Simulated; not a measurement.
Reactions of C2H8GaN (`[CH3][Ga]([CH3])[NH2]`).

Gas-phase electronic energies from the program, PBE0-D4/def2-TZVP geometries. CBS: MP2 limit from def2 TZ/QZ plus the TZ coupled-cluster correction, frozen cores. This one scheme is used for every species. DFT in def2-TZVPP. def2 core potentials past Kr. For Br, Ga, Ge, I, Se, Te outer-core shells are correlated without core-valence functions, which leaves a few kJ/mol of doubt a bond. Scalar relativity is left out up to krypton. One conformer a species, not always the lowest.

```
                                                                                     reaction  PBE-D4 (kJ/mol)  B2PLYP (kJ/mol)  r2SCAN-D4 (kJ/mol)  CCSD(T)/CBS(def2) (kJ/mol)
                    `[CH3][Ga]([CH3])[NH2]` + `CC(I)CF` → `[CH3][Ga]([NH2])[CH2]F` + `CC(C)I`               24               26                  28                          28
                               `[CH3][Ga]([CH3])[NH2]` + H₂Te → `[CH3][Ga]([CH3])[TeH]` + NH₃              -80              -73                 -77                         -76
`[CH3][Ga]([CH3])[NH2]` + `[SeH][SiH]1C[SiH2]1` → `[CH3][Ga]([CH3])[SeH]` + `N[SiH]1C[SiH2]1`              -42              -46                 -46                         -40
          `[CH3][Ga]([CH3])[NH2]` + `[OH][GeH2][SeH]` → `C[Se][GeH2][OH]` + `[CH3][GaH][NH2]`               35               38                  38                          40
                               `[CH3][Ga]([CH3])[NH2]` + CH₃OH → `C[O][Ga]([CH3])[NH2]` + CH₄              -71              -79                 -79                         -73
                   `[CH3][Ga]([CH3])[NH2]` + `OC(Cl)Br` → `[CH3][Ga]([NH2])[OH]` + `CC(Cl)Br`              -88             -106                 -96                        -110
```

Largest T1 diagnostic: 0.013, for `[CH3][GaH][NH2]`.

Wall-clock times of runs on species here (3 to 13 atoms): PBE-D4/def2-TZVPP single point (19 runs), 0.3 to 15 s each on 2 to 4 threads, plus one NVIDIA H100 GPU for one of the runs; CCSD(T)/def2-TZVPP single point (19 runs), 0.55 s to 6.1 min each on 2 to 4 threads, plus one NVIDIA H100 GPU for one of the runs. They ran on various AMD EPYC, Arm Neoverse and Intel Xeon processors (where recorded). Some hosts and some GPUs were shared, so the times are rough. The program was a development build.
